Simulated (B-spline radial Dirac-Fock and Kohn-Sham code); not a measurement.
# Ionisation of each subshell: No⁴⁺

System: nobelium as No⁴⁺, configuration 1s2 2s2 2p6 3s2 3p6 3d10 4s2 4p6 4d10 4f14 5s2 5p6 5d10 5f12 6s2 6p6; nuclear rms radius 5.8989 fm (A = 259).

Input file task.json (cfg lists n, l and occupation; rrms is the nuclear radius in fm):

```json
{"items": [{
  "Z": 102,
  "q": 4,
  "cfg": [[1, 0, 2], [2, 0, 2], [2, 1, 6], [3, 0, 2], [3, 1, 6], [3, 2, 10], [4, 0, 2], [4, 1, 6], [4, 2, 10], [4, 3, 14], [5, 0, 2], [5, 1, 6], [5, 2, 10], [5, 3, 12], [6, 0, 2], [6, 1, 6]],
  "A": 259,
  "rrms": 5.8989,
  "do": ["binding"]
}]}
```

Command: `python xray_run.py task.json out`

Method: Dirac-Fock energy differences between relaxed states, corrected for Breit and QED terms. Computed with a radial finite-basis atomic code. Correlation energy is missing from these numbers. Energies are counted from the vacuum level. Subshells whose hole state is unreliable or did not converge are left out.

All terms are in eV, carry their sign (relaxation lowers the binding energy) and add up to the binding energy; ⟨r⟩ is the mean radius of the orbital in the initial state.

```
subshell  −ε (Koopmans)  relaxation    Gaunt  retardation      QED  binding energy  ⟨r⟩ (bohr)
      1s       150439.3     -116.06  -768.35        74.92  -372.10        149257.7       0.012
      2s        29516.3      -69.52   -99.32         8.09   -66.11         29289.4       0.048
   2p1/2        28551.2      -76.27  -165.58        14.11    -8.98         28314.4       0.038
   2p3/2        22059.3      -67.68   -98.18        24.89    -9.43         21908.9       0.050
      3s         7817.9      -40.35   -20.72         1.80   -15.44          7743.2       0.125
   3p1/2         7374.3      -42.28   -33.95         2.28    -2.58          7297.8       0.117
   3p3/2         5825.6      -37.52   -19.57         5.23    -2.67          5771.0       0.138
   3d3/2         5143.7      -41.69   -14.98         1.54     0.96          5089.5       0.118
   3d5/2         4852.9      -40.23   -10.62         1.68     0.28          4804.0       0.124
      4s         2191.0      -19.97    -5.10         0.45    -4.26          2162.1       0.270
   4p1/2         1982.9      -20.29    -8.43         0.53    -0.62          1954.0       0.267
   4p3/2         1554.0      -17.76    -4.35         1.32    -0.67          1532.5       0.305
   4d3/2         1228.1      -18.29    -2.70         0.23     0.29          1207.6       0.298
   4d5/2         1152.4      -17.60    -1.62         0.28     0.11          1133.6       0.309
      5s          563.1       -8.48    -1.24         0.10    -1.15           552.3       0.550
   5p1/2          474.1       -8.16    -2.00         0.11    -0.14           463.9       0.566
   5p3/2          362.1       -6.63    -0.91         0.31    -0.15           354.7       0.644
   5d3/2          229.8       -5.80    -0.39         0.03     0.08           223.8       0.702
   5d5/2          212.8       -5.37    -0.16         0.04     0.04           207.4       0.729
      5f          62.96       -3.24     0.16        -0.03     0.05           59.90       0.978
      6s          123.1       -1.50    -0.24         0.01    -0.25           121.1       1.196
   6p1/2          92.65       -1.30    -0.34         0.01    -0.02           90.99       1.298
   6p3/2          71.89       -0.76    -0.13         0.05    -0.02           71.03       1.526
```

For the deepest level, K (1s), the Breit terms make up -0.465 % of the binding energy, QED -0.249 % and orbital relaxation -0.078 %.

Spin-orbit splittings: 2p 6405.6 eV, 3p 1526.7 eV, 3d 285.5 eV, 4p 421.5 eV, 4d 73.98 eV, 5p 109.2 eV, 5d 16.38 eV.

Going to the tabulated ground configuration of the next ion removes an electron from O6,7 (5f), computed at 59.90 eV. NIST lists 60 ± 1.9 eV as the ionisation energy of this species (theoretical), +0.10 eV from the computed value, within the stated uncertainty.
